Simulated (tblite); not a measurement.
Compound: C7H13N2P.
Numbering: `[CH:1]#[C:2][P:3]1(=[CH2:4])[N:5]([CH3:6])[CH2:7][CH2:8][N:9]1[CH3:10]` (hydrogens: H11 on C1; H12, H13 on C4; H14, H15, H16 on C6; H17, H18 on C7; H19, H20 on C8; H21, H22, H23 on C10)

Computed with GFN2-xTB (tblite), gas phase: L-BFGS steps from a force-field or distance-geometry start until the largest atomic force falls under 0.01 eV/Å.

Step 76: E = -813.1793 eV
```
atom  x, y, z in Å  |  force x, y, z in eV/Å
C1      1.2952    2.2601   -1.8253   -0.039  -0.010   0.043
C2      0.8976    1.6254   -0.8828    0.015   0.032  -0.072
P3      0.3259    0.6119    0.4564    0.015  -0.009  -0.062
C4      1.0406    1.2210    1.8543    0.002   0.012   0.055
N5      0.7739   -0.9762    0.2130   -0.033  -0.020   0.036
C6      2.1348   -1.4162    0.3623   -0.014   0.010  -0.007
C7     -0.1354   -1.7589   -0.5946    0.028   0.012   0.000
C8     -1.5183   -1.1282   -0.3960    0.024  -0.026  -0.006
N9     -1.2652    0.2460   -0.0432    0.006  -0.040   0.023
C10    -2.3600    1.1658    0.0749    0.018  -0.026   0.016
H11     1.6348    2.8465   -2.6302    0.007  -0.016   0.006
H12     1.0172    2.3009    1.9137    0.017  -0.013  -0.014
H13     0.7590    0.7151    2.7701   -0.006   0.005  -0.019
H14     2.6221   -1.5945   -0.6029   -0.020   0.001  -0.022
H15     2.6746   -0.6293    0.8918   -0.012  -0.012   0.020
H16     2.1760   -2.3399    0.9478    0.004   0.007  -0.006
H17    -0.1198   -2.8042   -0.2628   -0.014   0.040  -0.006
H18     0.1467   -1.7368   -1.6581    0.025   0.006   0.015
H19    -2.1203   -1.1906   -1.3109    0.028   0.008  -0.009
H20    -2.0651   -1.6472    0.4057   -0.035   0.026   0.000
H21    -1.9677    2.0999    0.4829   -0.010   0.009  -0.007
H22    -3.1385    0.7847    0.7459   -0.006   0.005   0.006
H23    -2.8129    1.3714   -0.9020   -0.001  -0.001   0.011
```

Step 77: E = -813.1802 eV
```
atom  x, y, z in Å  |  force x, y, z in eV/Å
C1      1.2861    2.2614   -1.8313   -0.037  -0.024   0.066
C2      0.8950    1.6223   -0.8890    0.027   0.046  -0.071
P3      0.3267    0.6126    0.4545    0.009  -0.021  -0.046
C4      1.0386    1.2229    1.8535    0.006   0.007   0.033
N5      0.7741   -0.9769    0.2157   -0.032  -0.019   0.029
C6      2.1343   -1.4184    0.3655   -0.009   0.011  -0.007
C7     -0.1330   -1.7595   -0.5940    0.020   0.015  -0.001
C8     -1.5167   -1.1283   -0.3988    0.021  -0.014  -0.010
N9     -1.2656    0.2449   -0.0386    0.014  -0.049   0.016
C10    -2.3588    1.1671    0.0786    0.033  -0.046   0.010
H11     1.6254    2.8497   -2.6344    0.005  -0.011  -0.009
H12     1.0223    2.3026    1.9119    0.012  -0.013  -0.014
H13     0.7538    0.7175    2.7686   -0.007   0.009  -0.020
H14     2.6238   -1.5968   -0.5988   -0.028   0.005  -0.026
H15     2.6748   -0.6328    0.8961   -0.014  -0.018   0.026
H16     2.1718   -2.3437    0.9486    0.013   0.010   0.003
H17    -0.1203   -2.8053   -0.2635   -0.009   0.045   0.008
H18     0.1549   -1.7394   -1.6561    0.009   0.016   0.010
H19    -2.1138   -1.1875   -1.3174    0.023   0.007   0.004
H20    -2.0664   -1.6490    0.4002   -0.034   0.023  -0.019
H21    -1.9644    2.0963    0.4936   -0.004   0.032   0.011
H22    -3.1412    0.7842    0.7434   -0.012   0.003   0.010
H23    -2.8061    1.3829   -0.8983   -0.006  -0.012  -0.004
```

**Question.** Estimate the geometry and energy of step 78. (The exact step hangs on the optimiser's Hessian estimate; all steps are aligned on step 77, rigid shifts and turns removed.)

**Answer.** E = -813.1810 eV, largest force 0.137 eV/Å
```
atom  x, y, z in Å  |  force x, y, z in eV/Å
C1      1.2738    2.2642   -1.8393   -0.041  -0.061   0.116
C2      0.8944    1.6187   -0.8961    0.038   0.070  -0.097
P3      0.3286    0.6125    0.4513    0.006  -0.019  -0.006
C4      1.0365    1.2243    1.8517    0.014  -0.004  -0.007
N5      0.7742   -0.9788    0.2190   -0.016  -0.014   0.020
C6      2.1341   -1.4211    0.3702   -0.007   0.008  -0.008
C7     -0.1304   -1.7600   -0.5941    0.001   0.012   0.001
C8     -1.5148   -1.1286   -0.4024    0.008   0.006  -0.008
N9     -1.2659    0.2420   -0.0299    0.012  -0.042   0.005
C10    -2.3567    1.1679    0.0835    0.036  -0.038   0.001
H11     1.6124    2.8543   -2.6407    0.002  -0.002  -0.025
H12     1.0289    2.3037    1.9079    0.007  -0.005  -0.010
H13     0.7487    0.7196    2.7658   -0.012   0.011  -0.014
H14     2.6266   -1.5998   -0.5929   -0.037   0.012  -0.020
H15     2.6735   -0.6362    0.9033   -0.012  -0.020   0.024
H16     2.1689   -2.3470    0.9523    0.017   0.010   0.007
H17    -0.1218   -2.8058   -0.2647    0.001   0.032   0.020
H18     0.1627   -1.7418   -1.6547   -0.002   0.026   0.003
H19    -2.1065   -1.1818   -1.3250    0.020   0.004   0.010
H20    -2.0697   -1.6515    0.3920   -0.026   0.015  -0.039
H21    -1.9603    2.0924    0.5085   -0.011   0.023   0.018
H22    -3.1461    0.7829    0.7391   -0.001   0.009   0.002
H23    -2.7958    1.3966   -0.8949    0.002  -0.032   0.006
```

The energy changes by -0.0008 eV. The first-order estimate −F·Δx gives -0.0012 eV and the mean of the old and new forces, exact on a quadratic surface, -0.0008 eV. The step makes an angle of 82° with the force vector and moves no atom by more than 0.017 Å.
